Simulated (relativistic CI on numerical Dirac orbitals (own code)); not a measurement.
## Calculated levels, Cn66+

Method of calculation: Dirac-Coulomb-Breit CI, KLI orbitals optimised for each configuration, model QED (radiative potential, 1s self-energy scaled to tabulated hydrogen-like ionisation energies up to Z = 110 and extrapolated), unscaled Slater integrals (own radial code, finite nucleus).

Configurations in the expansion (outside the closed core [Ar] 3d10): 4s2 4p6 4d10, 4s2 4p6 4d9 4f, 4s2 4p5 4d10 4f, 4s 4p6 4d10 4f, 4s2 4p6 4d9 5s, 4s2 4p6 4d9 5p, 4s2 4p6 4d9 5d, 4s2 4p5 4d10 5s, 4s2 4p6 4d9 5f, 4s2 4p5 4d10 5p, 4s2 4p6 4d9 5g, 4s2 4p6 4d9 6s, 4s2 4p5 4d10 5d, 4s2 4p6 4d9 6p, 4s 4p6 4d10 5s, 4s2 4p5 4d10 5f, 4s2 4p6 4d9 6d, 4p6 4d10 4f2, 4p6 4d9 4f3, 4p5 4d10 4f3, 4p6 4d9 4f2 5s, 4p6 4d9 4f2 5p, 4p6 4d9 4f2 5d. Double excitations out of closed p, d and f shells are left out; levels of such configurations are missing from the list, as are those of other unlisted configurations, and high levels can miss mixing partners. These lack a partner that the ground configuration has and come out too high: 4s2 4p5 4d10 5s, 4s2 4p6 4d9 5f, 4s2 4p5 4d10 5p, 4s2 4p6 4d9 5g, 4s2 4p6 4d9 6s.

| No. | Configuration | Term | J | E (eV) | % | Next component (%) | jj configuration (%) |
| --- | --- | --- | --- | --- | --- | --- | --- |
| 1 | 4s2 4p6 4d10 | 1S | 0 | 0.00 | 100 |  | closed (100) |
| 2 | 4s2 4p6 4d9 4f | 3P° | 0 | 376.68 | 100 |  | 4d5/2^5 4f5/2 (100) |
| 3 | 4s2 4p6 4d9 4f | 3P° | 1 | 383.77 | 66 | 34 3D° | 4d5/2^5 4f5/2 (97) |
| 4 | 4s2 4p6 4d9 4f | 3H° | 5 | 389.08 | 53 | 42 1H° | 4d5/2^5 4f5/2 (100) |
| 5 | 4s2 4p6 4d9 4f | 3D° | 2 | 391.22 | 53 | 28 3F° | 4d5/2^5 4f5/2 (99) |
| 6 | 4s2 4p6 4d9 4f | 3F° | 3 | 396.12 | 55 | 18 3G° | 4d5/2^5 4f5/2 (99) |
| 7 | 4s2 4p6 4d9 4f | 3G° | 4 | 397.03 | 50 | 27 1G° | 4d5/2^5 4f5/2 (100) |
| 8 | 4s2 4p6 4d9 4f | 3H° | 6 | 432.67 | 100 |  | 4d5/2^5 4f7/2 (100) |
| 9 | 4s2 4p6 4d9 4f | 1D° | 2 | 434.90 | 51 | 33 3P° | 4d5/2^5 4f7/2 (99) |
| 10 | 4s2 4p6 4d9 4f | 3F° | 4 | 442.21 | 66 | 31 1G° | 4d5/2^5 4f7/2 (100) |
| 11 | 4s2 4p6 4d9 4f | 3G° | 5 | 445.30 | 82 | 17 1H° | 4d5/2^5 4f7/2 (100) |
| 12 | 4s2 4p6 4d9 4f | 3D° | 3 | 446.53 | 48 | 43 1F° | 4d5/2^5 4f7/2 (99) |
| 13 | 4s2 4p6 4d9 4f | 3D° | 1 | 466.39 | 49 | 28 3P° | 4d5/2^5 4f7/2 (83) |
| 14 | 4s2 4p6 4d9 4f | 3H° | 4 | 536.68 | 83 | 15 1G° | 4d3/2^3 4d5/2^6 4f5/2 (100) |
| 15 | 4s2 4p6 4d9 4f | 3F° | 2 | 541.03 | 52 | 38 1D° | 4d3/2^3 4d5/2^6 4f5/2 (99) |
| 16 | 4s2 4p6 4d9 4f | 3G° | 3 | 550.30 | 69 | 27 1F° | 4d3/2^3 4d5/2^6 4f5/2 (100) |
| 17 | 4s2 4p6 4d9 4f | 3P° | 2 | 580.86 | 48 | 39 3D° | 4d3/2^3 4d5/2^6 4f7/2 (99) |
| 18 | 4s2 4p6 4d9 4f | 3H° | 5 | 586.58 | 46 | 41 1H° | 4d3/2^3 4d5/2^6 4f7/2 (100) |
| 19 | 4s2 4p6 4d9 4f | 1P° | 1 | 591.00 | 77 | 17 3D° | 4d3/2^3 4d5/2^6 4f5/2 (86) |
| 20 | 4s2 4p6 4d9 4f | 3F° | 3 | 592.12 | 41 | 36 3D° | 4d3/2^3 4d5/2^6 4f7/2 (100) |
| 21 | 4s2 4p6 4d9 4f | 3G° | 4 | 594.06 | 47 | 28 1G° | 4d3/2^3 4d5/2^6 4f7/2 (100) |
| 22 | 4s2 4p5 4d10 4f | 3D | 1 | 895.40 | 100 |  | 4p3/2^3 4f5/2 (100) |
| 23 | 4s2 4p5 4d10 4f | 3G | 4 | 903.85 | 54 | 42 1G | 4p3/2^3 4f5/2 (100) |
| 24 | 4s2 4p5 4d10 4f | 3D | 2 | 905.55 | 53 | 44 3F | 4p3/2^3 4f5/2 (97) |
| 25 | 4s2 4p5 4d10 4f | 3F | 3 | 909.82 | 51 | 23 3G | 4p3/2^3 4f5/2 (100) |
| 26 | 4s2 4p5 4d10 4f | 3G | 5 | 947.11 | 100 |  | 4p3/2^3 4f7/2 (100) |
| 27 | 4s2 4p5 4d10 4f | 1F | 3 | 953.12 | 44 | 41 3D | 4p3/2^3 4f7/2 (100) |
| 28 | 4s2 4p5 4d10 4f | 3F | 4 | 959.09 | 71 | 25 1G | 4p3/2^3 4f7/2 (100) |
| 29 | 4s2 4p5 4d10 4f | 1D | 2 | 960.34 | 62 | 26 3D | 4p3/2^3 4f7/2 (97) |
| 30 | 4s2 4p6 4d9 5s | 3D | 3 | 1234.67 | 100 |  | 4d5/2^5 5s (100) |

Energies count from the lowest computed level; ° marks odd parity. Filled j subshells are mostly left out of the jj labels.

The mean weight of the leading LS term, summed over parents, in these 30 levels is 66 %, and that of the leading jj configuration (from the same eigenvectors) 98 %, so jj coupling describes them better and the LS labels are nominal.

At this charge energies of transitions that change n are usually good to better than 1 %, and those within a shell (Δn = 0) to a few per cent.

LS names give the leading component of a level, which can be under half, so a name can repeat, a term be missing and a line seem to break the LS rules.

Cost: the calculation behind this took 4.3 s on one thread of Intel Xeon Platinum 8375C (Ice Lake). The host was shared, so the time is rough.
